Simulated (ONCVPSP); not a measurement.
How hard is this polonium (Po) ONCV potential?

* Element: Po (Z = 84)
* Generator: ONCVPSP 4.0.1
* Type: optimised norm-conserving Vanderbilt (ONCV)
* Functional: PBEsol
* Relativity: scalar-relativistic
* Frozen core: [Xe] 4f14 5d10
* Valence charge: 6
* Reference configuration: 6s2 6p4
* Partial waves: 6s: rc 1.70 bohr, ncon 5, nbas 9, qcut 3.1 1/bohr, 1 projector; 6p: rc 2.20 bohr, ncon 5, nbas 9, qcut 4.3 1/bohr, 1 projector
* Local potential: polynomial inside 1.25 bohr (lpopt 3, dvloc0 1 Ha)
* Core correction: Teter function, fcfact 5.75, rcfact 1.75

**Question.** For each optimised wave give the share of its norm inside rc, the residual kinetic energy above qcut (Ha) and the cutoffs (Ha) for errors of 10, 1, 0.1 and 0.01 mHa per electron.

**Answer.**

```json
{"wave": "6s", "norm inside rc": "0.317", "residual KE": "1.7e-02", "10 mHa": "5.8", "1 mHa": "43.0", "0.1 mHa": "76.9", "0.01 mHa": "86.6"}
{"wave": "6p", "norm inside rc": "0.307", "residual KE": "5.2e-05", "10 mHa": "3.9", "1 mHa": "6.7", "0.1 mHa": "9.0", "0.01 mHa": "34.9"}
```

The occupied waves need 43 Ha and 77 Ha for 1 and 0.1 mHa. Note: ghosts flagged at negative energy: s at -114.6 eV, p at -30.4 eV; no localised positive-energy state flagged. A true bound ghost makes a file unfit for plane-wave use. 3 of 4 tests not solved or not reliable.

Run time: the ONCVPSP run behind this took 2.6 s (wall time) on one thread (processor not recorded).
